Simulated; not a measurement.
Results of a calculation; reference values are marked as such.
All-electron atom: Mn III in [Ar] 3d5 (the NIST ground configuration). Code: a radial shooting solver on a logarithmic mesh with Libxc functionals. Model: scalar-relativistic Kohn-Sham, PBEsol, spin-polarised, spherical densities, finite nucleus; open shells are filled with parallel spins first; Fermi nuclear charge, rms radius 3.7057 fm.

Normalised radial functions P(r) = r R(r), r in bohr:

```
   r/bohr * 3p down (the largest magnitude, 1.12, reaches the edge; | marks zero)
 0.002911                             *
 0.003731                             *
 0.004743                             *
 0.006078                             *
 0.007726                             *
 0.009901                             *
  0.01269                             |*
  0.01613                             |*
  0.02067                             |*
  0.02649                             | *
  0.03367                             |  *
  0.04315                             |    *
  0.05529                             |      *
  0.07029                             |        *
  0.09007                             |          *
   0.1145                             |            *
   0.1467                             |             *
    0.188                             |            *
    0.239                             |        *
   0.3063                             |*
   0.3925                    *        |
    0.499          *                  |
   0.6395   *                         |
   0.8195  *                          |
    1.042      *                      |
    1.335             *               |
    1.697                    *        |
    2.175                         *   |
    2.787                            *|
    3.543                             *
     4.54                             *
```

3p down: eigenvalue -68.707 eV, 1 radial node at r = 0.312 bohr, <r> = 0.909 bohr, 90 % of the charge inside 1.40 bohr.

The calculation behind this needed 0.12 s on one thread (processor not recorded).
